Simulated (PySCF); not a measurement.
Correlation energy of Th⁸⁰⁺ (thorium, charge +80)

[Ne], closed-shell 1S. Calculation: PySCF 2.14, in an uncontracted even-tempered set (18 s from 66 bohr⁻², ratio 2.2; 13 p from 86 bohr⁻², ratio 2.2; 5 d from 330 bohr⁻², ratio 2.4; 5 f from 500 bohr⁻², ratio 2.4; 4 g from 750 bohr⁻², ratio 2.4); the spin-free X2C one-electron Hamiltonian (Gaussian nucleus). Frozen: nothing; 10 electrons correlated; the 8 highest virtual orbitals of each spin left out.

```tsv
level	correlation energy (mhartree)
CCSD	-518.01
(T)	-0.04
CCSD(T)	-518.05
```

Diagnostics: T1 = 1.4e-05, D1 = 0.0000, largest double amplitude 0.002.

Cost of the coupled-cluster step: 26 s of wall time on 2 threads of Neoverse-V2 (shared host), for 10 correlated electrons.

At this charge the one-electron X2C treatment keeps the bare 1/r₁₂, with no two-electron picture change or Breit term. That inflates the 1s pair energies well beyond their four-component values; and a scalar Hamiltonian misses the large spin-orbit splitting of the p shells, which matters for ns² → np² pairs.
